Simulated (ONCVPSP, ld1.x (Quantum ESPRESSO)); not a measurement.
Pseudopotentials across the periodic table

Generated with ld1.x 7.5 (TM, RRKJ, ultrasoft, PAW), atompaw 4.2 or ONCVPSP 4.0.1. The cutoff is in Ry: for ld1.x and atompaw files where the sum of valence levels is converged to 10 mRy in a Bessel basis, for ONCV files where the hardest occupied wave has 1 mHa per electron of residual kinetic energy. The error is the largest all-electron minus pseudo excitation energy over each file’s own four to seven test configurations (ionisations up to +4, promotions, holes and added fractions of an electron), all of which were solved. The labels leave out finer settings (local radius, basis sizes, second energies), which also bear on the numbers. Spin-polarised tests are not counted. The rows are a selection from randomly drawn settings: files with unsolved tests, undetermined cutoffs or missed reference levels are left out.

A true bound ghost makes a file unfit for plane-wave use even where its test errors are small: the radial tests pick states by their node count and pass the ghost by.

| element | potential | cutoff (Ry) | largest error (meV) | bound ghosts |
| --- | --- | --- | --- | --- |
| Sc | PAW, LDA (PZ), scalar-relativistic, rc 1.80/2.00/2.05 (spd), local smoothed, core correction yes, reference 3s2 3p6 3d1 4s1.75 4p0.25 | 25 | -5.6 | none |
| Zn | ONCV, LDA (Perdew-Wang 92), scalar-relativistic, rc 1.00/0.65/1.25 (spd), local smoothed, core correction yes, reference 3s2 3p6 3d10 4s2, qcut 15.5/13/13.1, projectors 2/2/2 | 184 | +136 | none |
| Cd | ONCV, LDA (Perdew-Zunger), scalar-relativistic, rc 1.30/1.35/1.60 (spd), local smoothed, core correction yes, reference 4s2 4p6 4d10 5s1.5, qcut 9.7/9.2/7.7, projectors 2/2/2 | 70 | -2.8 | none |
| Th | ONCV, LDA (Perdew-Wang 92), scalar-relativistic, rc 2.40/1.90/2.65/2.30 (spdf), local smoothed, core correction yes, reference 6s2 6p6 6d2, qcut 3.9/3.4/3.5/4.3, projectors 2/2/1/2 | 84 | +6.3 | none |
| Pa | ONCV, PBE, scalar-relativistic, rc 2.25/3.15/3.00/2.00 (spdf), local smoothed, core correction yes, reference 5f2 6s2 6p6 6d1 7s1.5, qcut 5.7/5.1/3.4/9.7, projectors 2/1/2/2 | 65 | -6.6 | none |
| Md | TM, PBE, non-relativistic, rc 3.45/3.10/2.50 (spd), local s, core correction yes, reference 6d1 7s2 7p0 | 12 | -118 | p |

Fill in the row for Bi: TM, PBEsol, scalar-relativistic, rc 1.65/1.85/1.05 (spd), local d, core correction yes, reference 5d10 6s2 6p3.

cutoff 80 Ry, largest error -295 meV, bound ghosts: s, p.

Fill in the row for Ga: ONCV, PBEsol, fully relativistic, rc 1.05/1.05/0.95 (spd), local smoothed, core correction no, reference 3s2 3p6 3d10 4s1.75 4p1.25, qcut 9.2/13.1/18.1, projectors 2/2/1.

cutoff 241 Ry, largest error +8.7 meV, bound ghosts: none.

Fill in the row for Bi: TM, LDA (PZ), scalar-relativistic, rc 1.60/2.25/1.25 (spd), local s, core correction no, reference 5d10 6s2 6p1.

cutoff 90 Ry, largest error -232 meV, bound ghosts: none.

Timing: 9 timed runs behind this took 4.1 to 9.8 s of wall time each (median 5.5 s), on one thread (processor not recorded).
